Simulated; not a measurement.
Results of a calculation; reference values are marked as such.
Ionisation ladder of thulium, from Tm22+ to Tm43+. Each ion is in the ground configuration listed by NIST, and IE = E(next ion) - E(this ion). Level of theory: scalar-relativistic Kohn-Sham, exchange-only LDA, spin-polarised, spherical densities, point nucleus; open shells are filled with parallel spins first (spin-orbit coupling, left out, can overturn this in heavy ions) (a radial shooting solver on a logarithmic mesh with Libxc functionals).

species,configuration,E (hartree),"IE, Delta-SCF (eV)",<r> HOMO (bohr),"IE, NIST (eV)",kind,error (eV)
Tm22+,[Kr] 4d10 4f1,-13362.4638,608.16,0.509,603,theory,+5.2
Tm23+,[Kr] 4d10,-13340.1142,827.13,0.507,825,theory,+2.1
Tm24+,[Kr] 4d9,-13309.7177,870.29,0.502,866,theory,+4.3
Tm25+,[Kr] 4d8,-13277.7352,913.93,0.498,911,theory,+2.9
Tm26+,[Kr] 4d7,-13244.1488,958.03,0.493,958,theory,0.0
Tm27+,[Kr] 4d6,-13208.9420,1002.5,0.488,1004,theory,-1.5
Tm28+,[Kr] 4d5,-13172.1007,1059.5,0.483,1050,theory,+9.5
Tm29+,[Kr] 4d4,-13133.1637,1106.0,0.479,1110,theory,-4.0
Tm30+,[Kr] 4d3,-13092.5174,1153.0,0.474,1157,theory,-4.0
Tm31+,[Kr] 4d2,-13050.1445,1200.4,0.470,1207,theory,-6.6
Tm32+,[Kr] 4d1,-13006.0292,1248.2,0.466,1255,theory,-6.8
Tm33+,[Kr],-12960.1580,1460.5,0.462,1442,theory,+18.5
Tm34+,[Ar] 3d10 4s2 4p5,-12906.4844,1508.4,0.459,1490,theory,+18.4
Tm35+,[Ar] 3d10 4s2 4p4,-12851.0509,1555.8,0.456,1542,theory,+13.8
Tm36+,[Ar] 3d10 4s2 4p3,-12793.8769,1617.1,0.453,1591,theory,+26.1
Tm37+,[Ar] 3d10 4s2 4p2,-12734.4492,1666.5,0.450,1706,theory,-39.5
Tm38+,[Ar] 3d10 4s2 4p1,-12673.2074,1715.3,0.447,1761,theory,-45.7
Tm39+,[Ar] 3d10 4s2,-12610.1710,1897.0,0.435,1889,theory,+8.0
Tm40+,[Ar] 3d10 4s1,-12540.4593,1952.7,0.432,1945,semi-emp.,+7.5
Tm41+,[Ar] 3d10,-12468.6984,3313.9,0.194,3298,theory,+15.9
Tm42+,[Ar] 3d9,-12346.9166,3428.6,0.192,3409,theory,+19.6
Tm43+,[Ar] 3d8,-12220.9180,3544.4,0.190,3528,theory,+16.4

Reference values: NIST Atomic Spectra Database (exp. = measured, semi-emp. = semi-empirical, theory = theoretical value adopted there). Errors are taken from the NIST values before rounding. The ionisation energy per charge of the ion left behind rises most, in proportion, at Tm41+ ([Ar] 3d10), from 47.627 to 78.901 eV. Open shells are spherical and high-spin; term and fine-structure splittings are not resolved. Spin-orbit splitting is averaged out at the scalar-relativistic level.

Time and hardware: 23 timed runs behind this needed 0.14 to 0.22 s of wall time each (median 0.19 s), on one thread (processor not recorded).
